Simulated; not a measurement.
Harmonic frequencies (cm⁻¹) at PBE0-D4/def2-TZVP from the program: 248, 566, 640, 728, 884, 924, 966, 2273, 2286.

Task: Which molecule is it?
A. `F[SiH2]Cl`
B. `C=C[Si](Cl)(Cl)Cl`
C. `C=C[SiH](F)Br`
D. `O=C=N[SiH](N=C=O)N=C=O`

Result: A.

Wall-clock times of runs on species here: PBE0-D4/def2-TZVP vibrational analysis (4 runs), 21 s to 2.8 min each. They ran on 2 to 4 threads of AMD EPYC 7R13 or Arm Neoverse V2, plus one NVIDIA H100 GPU for 2 of the runs. Shared hosts and GPUs; development build.
